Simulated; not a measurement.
Results of a calculation; reference values are marked as such.
Problem. The hassium ion Hs+, configuration [Rn] 5f14 6d4.5 7s2 7p0.5 (fractional occupations, a model configuration). Code: a radial shooting solver on a logarithmic mesh with Libxc functionals. Model: Dirac Kohn-Sham, PBEsol, spin-unpolarised, spherical densities, finite nucleus; open shells are shared between the two j in proportion to 2j + 1; Fermi nuclear charge, rms radius 5.97 fm (estimated from 0.836 A^(1/3) + 0.57 fm). Some entries of the table are withheld. Estimate them.

| orbital | occ. | eigenvalue (eV) | <r> (bohr) | <r^2> (bohr^2) |
|---|---|---|---|---|
| 1s1/2 | 2 | -173432.0 | 0.01052 | 0.0001602 |
| 2s1/2 | 2 | -34623.96 | 0.04320 | 0.002290 |
| 2p1/2 | 2 | -33678.18 | 0.03387 | 0.001498 |
| 2p3/2 | 4 | -24850.87 | 0.04655 | 0.002647 |
| 3s1/2 | 2 | -9182.143 | 0.1139 | 0.01504 |
| 3p1/2 | 2 | -8724.392 | 0.1056 | 0.01320 |
| 3p3/2 | 4 | -6608.375 | 0.1282 | 0.01917 |
| 3d3/2 | 4 | -5888.886 | 0.1095 | 0.01409 |
| 3d5/2 | 6 | -5510.677 | 0.1158 | 0.01562 |
| 4s1/2 | 2 | -2569.225 | 0.2447 | 0.06785 |
| 4p1/2 | 2 | -2348.240 | (1) | 0.06610 |
| 4p3/2 | 4 | -1754.416 | (2) | 0.09059 |
| 4d3/2 | 4 | -1408.638 | 0.2742 | 0.08661 |
| 4d5/2 | 6 | -1309.052 | 0.2856 | 0.09373 |
| 4f5/2 | 6 | -854.0537 | 0.2655 | 0.08151 |
| 4f7/2 | 8 | -825.2188 | 0.2709 | 0.08468 |
| 5s1/2 | 2 | -645.1037 | 0.4881 | 0.2668 |
| 5p1/2 | 2 | -548.6005 | 0.4979 | 0.2789 |
| 5p3/2 | 4 | -383.7131 | 0.5824 | 0.3809 |
| 5d3/2 | 4 | -242.8614 | 0.6225 | 0.4396 |
| 5d5/2 | 6 | -219.0704 | 0.6491 | 0.4779 |
| 6s1/2 | 2 | -115.6897 | 1.027 | 1.177 |
| 6p1/2 | 2 | (3) | 1.110 | 1.381 |
| 5f5/2 | 6 | -56.6871 | 0.7926 | 0.7380 |
| 6p3/2 | 4 | (4) | 1.354 | 2.058 |
| 5f7/2 | 8 | -52.1889 | 0.8131 | 0.7778 |
| 6d3/2 | 1.8 | (5) | (6) | 3.955 |
| 7s1/2 | 2 | -16.7272 | 2.567 | 7.380 |
| 6d5/2 | 2.7 | (7) | (8) | 4.543 |
| 7p1/2 | 0.166667 | -10.2442 | 3.097 | 10.84 |
| 7p3/2 | 0.333333 | -7.2174 | 3.868 | 16.90 |

Solution. 
(1) 4p1/2 <r> (bohr): 0.2405
(2) 4p3/2 <r> (bohr): 0.2823
(3) 6p1/2 eigenvalue (eV): -83.1661
(4) 6p3/2 eigenvalue (eV): -52.3825
(5) 6d3/2 eigenvalue (eV): -16.9445
(6) 6d3/2 <r> (bohr): 1.851
(7) 6d5/2 eigenvalue (eV): -14.7171
(8) 6d5/2 <r> (bohr): 1.981

Run time: the run behind this needed 0.28 s on one thread (processor not recorded).
